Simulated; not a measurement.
Reactions of Cl₂F₃HSi₂ (`F[Si](F)(F)[SiH](Cl)Cl`).

Isolated molecules relaxed with PBE0-D4/def2-TZVP; ΔE leaves out vibrations. CCSD(T)/CBS adds triple-zeta CCSD(T) − MP2 to the extrapolated MP2 energy (def2 sets, frozen cores). For Br outer-core shells are correlated without core-valence functions, which leaves a few kJ/mol of doubt a bond. Scalar relativity is left out up to krypton. One conformer a species, not always the lowest.

Order these by ΔE at CCSD(T)/CBS, lowest first. (Estimate.)
A. `F[Si](F)(F)[SiH](Cl)Cl` + `O[Si](Cl)(Cl)Cl` → `F[Si](F)(F)O[Si](Cl)(Cl)Cl` + dichlorosilane
B. `F[Si](F)(F)[SiH](Cl)Cl` + `O[SiH2]S` → `O[SiH2]S[SiH](Cl)Cl` + `F[SiH](F)F`
C. `F[Si](F)(F)[SiH](Cl)Cl` + `[SiH3]OB(Cl)Cl` → `[SiH3]O[SiH](Cl)Cl` + `F[Si](F)(F)B(Cl)Cl`
D. `F[Si](F)(F)[SiH](Cl)Cl` + `F[SiH](F)F` → `F[Si](F)(F)[Si](F)(F)F` + dichlorosilane
E. `F[Si](F)(F)[SiH](Cl)Cl` + `C[SiH2]Br` → `F[Si](F)(F)Br` + `C[SiH2][SiH](Cl)Cl`

A (-35.2 kcal/mol), B (-23.1 kcal/mol), E (-1.9 kcal/mol), C (+1.1 kcal/mol), D (+3.6 kcal/mol).

Largest T1 diagnostic: 0.013, for `F[Si](F)(F)B(Cl)Cl`.

Wall times of runs on species here: PBE0-D4/def2-TZVP vibrational analysis (13 runs), 25 s to 3.4 min each. They ran on 2 to 4 threads of various AMD EPYC and Arm Neoverse processors (where recorded), plus one NVIDIA H100 GPU for 3 of the runs. Some shared hosts and GPUs; development build.
